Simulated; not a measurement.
Reactions of C$_{2}$H$_{3}$BOS (`BOC#CS`).

Gas-phase electronic energies from the program, PBE0-D4/def2-TZVP geometries. CBS: MP2 limit from def2 TZ/QZ plus the TZ coupled-cluster correction, frozen cores. This one scheme is used for every species, atoms too. Open shells (•) are unrestricted, without spin–orbit coupling. Spin–orbit coupling would lower the free atoms: a little for B, C, O, S. Each species was taken in one conformer, which may not be the lowest.

Order these by ΔE at CCSD(T)/CBS, lowest first. (Best estimate.)
A. `BOC#CS` → B• + 2 C• + 3 H• + O• + S•
B. `BOC#CS` + H–F → `FC#CS` + `BO`
C. `BOC#CS` + `CNC` → `CNCC#CS` + `BO`

C (-23.5 kcal/mol), B (+8.7 kcal/mol), A (+754.6 kcal/mol).

Largest T1 diagnostic: 0.015, for `BOC#CS`.

Wall times of runs on species here: PBE0-D4/def2-TZVP vibrational analysis (6 runs), 1.2 s to 2.6 min each. They ran on 2 to 4 threads of various AMD EPYC and Arm Neoverse processors (where recorded). Some shared hosts; development build.
